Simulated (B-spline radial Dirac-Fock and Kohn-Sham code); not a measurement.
Binding energies of Rn³⁴⁺

System: the Rn³⁴⁺ ion, configuration [Kr] 4d10 4f6; nuclear rms radius 5.6915 fm (A = 222).

Level of theory: ΔSCF Dirac-Fock with Breit, self-energy and vacuum polarisation, finite nucleus, configuration average; a radial finite-basis atomic code. The model has no electron correlation. Energies are counted from the vacuum level.

All terms are in eV, carry their sign (relaxation lowers the binding energy) and add up to the binding energy; ⟨r⟩ is the mean radius of the orbital in the initial state.

```
  subshell  −ε (Koopmans)  relaxation    Gaunt  retardation  self-energy  vacuum polarisation  binding energy  ⟨r⟩ (bohr)
    K (1s)       100327.3      -76.82  -420.25        40.00      -261.17                59.34         99668.4       0.015
   L1 (2s)        19442.4      -37.84   -49.96         3.82       -40.87                 8.85         19326.4       0.062
L2 (2p1/2)        18722.8      -43.07   -84.54         8.57        -2.36                 0.79         18602.2       0.051
L3 (2p3/2)        15968.1      -38.29   -55.64        12.70        -3.61                -0.27         15883.0       0.060
   M1 (3s)         5767.1      -14.45   -10.09         0.76        -9.65                 2.06          5735.7       0.162
M2 (3p1/2)         5443.9      -15.65   -16.94         1.47        -0.81                 0.20          5412.2       0.153
M3 (3p3/2)         4808.6      -13.58   -10.90         2.58        -0.96                -0.08          4785.7       0.169
M4 (3d3/2)         4292.2      -16.38    -7.75         0.74         0.61                -0.09          4269.3       0.147
M5 (3d5/2)         4160.4      -15.63    -5.53         0.80         0.27                -0.08          4140.2       0.152
   N1 (4s)         2256.6       -2.85    -2.82         0.25        -2.74                 0.59          2249.1       0.344
N2 (4p1/2)         2111.7       -2.97    -4.58         0.43        -0.22                 0.06          2104.4       0.342
N3 (4p3/2)         1933.0       -2.40    -2.88         0.74        -0.27                -0.02          1928.2       0.370
N4 (4d3/2)         1697.9       -2.63    -1.84         0.21         0.16                -0.02          1693.8       0.364
N5 (4d5/2)         1662.6       -2.43    -1.26         0.23         0.07                -0.02          1659.2       0.372
 N6,7 (4f)         1375.3       -2.89    -0.22         0.04         0.11                -0.02          1372.3       0.353
```

For the deepest level, K (1s), the Breit terms make up -0.382 % of the binding energy, QED -0.203 % and orbital relaxation -0.077 %.

Spin-orbit splittings: 2p 2719.3 eV, 3p 626.5 eV, 3d 129.1 eV, 4p 176.3 eV, 4d 34.53 eV.

Going to the tabulated ground configuration of the next ion removes an electron from N6,7 (4f), computed at 1372.3 eV. NIST lists 1390 ± 70 eV as the ionisation energy of this species (theoretical), +17.72 eV from the computed value, within the stated uncertainty.
